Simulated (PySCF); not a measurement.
Molecule: SMILES C(CNC(C#C)=O)C=C, C$_{7}$H$_{9}$NO.

Geometry (Å), atoms numbered from 1 in this order:
```xyz
18

C     1.827   -3.555    0.605
C     1.690   -2.389    0.359
C     1.576   -0.960    0.143
O     2.072   -0.138    0.883
N     0.869   -0.662   -0.974
C     0.581    0.693   -1.377
C    -0.926    0.984   -1.386
C    -1.505    0.922   -0.007
C    -2.090    1.937    0.598
H     1.937   -4.580    0.807
H     0.477   -1.411   -1.524
H     0.995    0.870   -2.376
H     1.085    1.346   -0.660
H    -1.423    0.249   -2.028
H    -1.086    1.975   -1.814
H    -1.402   -0.029    0.498
H    -2.202    2.896    0.116
H    -2.485    1.858    1.596
```

Frames of a GFN2-xTB Langevin trajectory at 400 K; GIAO PBE0/pcSseg-1 shieldings in PySCF, gas phase, non-relativistic; equivalent atoms averaged within each frame.

Chemical shifts δ = σref − σ; TMS for ¹³C (σ = 186.93 ppm) and ¹H (σ = 31.72 ppm); H2O for ¹⁷O (σ = 336.08 ppm); ¹⁵N (σ = 267.73 ppm) vs NH3, all at this level. The references are static minima.

**Question.** How do the shifts (ppm) fluctuate along the trajectory?

**Answer.** 
```csv
time (fs),C3,C8,C9,C2,C1,C6,C7,O4,N5,H16
optimised geometry,153.8,144.2,123.1,82.4,79.5,41.7,41.6,420.4,146.8,6.31
250,158.3,148.7,127.6,90.4,83.7,41.7,38.0,465.0,135.0,7.01
425,160.4,146.8,133.5,87.9,72.9,50.6,43.4,449.1,146.8,6.72
625,157.7,151.6,121.2,90.2,80.2,36.7,35.7,448.2,147.3,6.97
800,152.0,146.3,126.0,95.0,79.9,46.9,36.2,418.4,158.0,7.01
1000,155.5,148.0,119.3,81.9,83.6,43.0,40.9,455.1,158.0,6.36
mean of frames,156.8,148.3,125.5,89.1,80.1,43.8,38.8,447.2,149.0,6.81
standard deviation,3.2,2.1,5.6,4.7,4.4,5.3,3.2,17.4,9.6,0.28
```

5 frames give an uncertainty of the mean of about the standard deviation over 2.2 at best, since frames this close in time may not be independent; classical motion lacks zero-point vibration, and the reference would need the same averaging.

Timing: 6 timed runs behind this (PBE0/pcSseg-1 NMR shielding; inputs of 18 atoms) needed 18 to 34 s of wall time each (median 18 s), on one thread of AMD EPYC 9R45 (where recorded). Some hosts were shared with other jobs.
